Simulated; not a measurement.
Reaction (formal hydrolysis of a C–O bond): `BOC(O)O` + H₂O → `OC(O)O` + `BO`

Program: an electronic-structure code. Geometries: PBE0-D4/def2-TZVP. ΔE: electronic, gas phase. CBS: MP2 limit from def2 TZ/QZ plus the TZ coupled-cluster correction, frozen cores. This one scheme is used for every species. DFT in def2-TZVPP. B3LYP here is the variant with VWN-RPA as its local correlation; programs differ in this. One conformer a species, not always the lowest.

Is it downhill or uphill in electronic energy at CCSD(T)/CBS, and by how much? (Best estimate.)

The calculation gave: Nearly level: ΔE = -1.8 kJ/mol.

What do these levels give: B2PLYP, r2SCAN, PBE0, B3LYP, MP2/def2-TZVPP, SCS-MP2/def2-TZVPP, CCSD(T)/def2-TZVPP, HF/def2-QZVPP, MP2/def2-QZVPP, SCS-MP2/def2-QZVPP, HF/CBS(def2), MP2/CBS(def2)? (Best estimate.)

The calculation gave: B2PLYP -7.0, r2SCAN -7.1, PBE0 -8.6, B3LYP -9.0, MP2/def2-TZVPP -3.8, SCS-MP2/def2-TZVPP -5.3, CCSD(T)/def2-TZVPP -4.3, HF/def2-QZVPP -9.0, MP2/def2-QZVPP -2.1, SCS-MP2/def2-QZVPP -3.6, HF/CBS(def2) -8.9, MP2/CBS(def2) -1.4 kJ/mol.

Largest T1 diagnostic among the species: 0.014.

The D4 term adds +4.0 kJ/mol with B3LYP and +2.3 kJ/mol with PBE0; it sums over pairs of atoms, weighted by their polarisabilities, and B3LYP, whose exchange is more repulsive, gets the larger term. In def2-TZVPP, CCSD(T) changes the Hartree–Fock value by +5.8 kJ/mol (the triples alone add +1.1 kJ/mol) and MP2 changes it by +6.2 kJ/mol.

Wall-clock times of runs on species here (3 to 10 atoms): PBE0-D4/def2-TZVPP single point (4 runs), 0.2 to 1.9 s each on 2 to 4 threads; CCSD(T)/def2-QZVPP single point (2 runs), 1.4 to 37 s each on 2 threads. They ran on Arm Neoverse V2 or Intel Xeon 6975P-C (where recorded). Some hosts were shared, so the times are rough. The program was a development build.
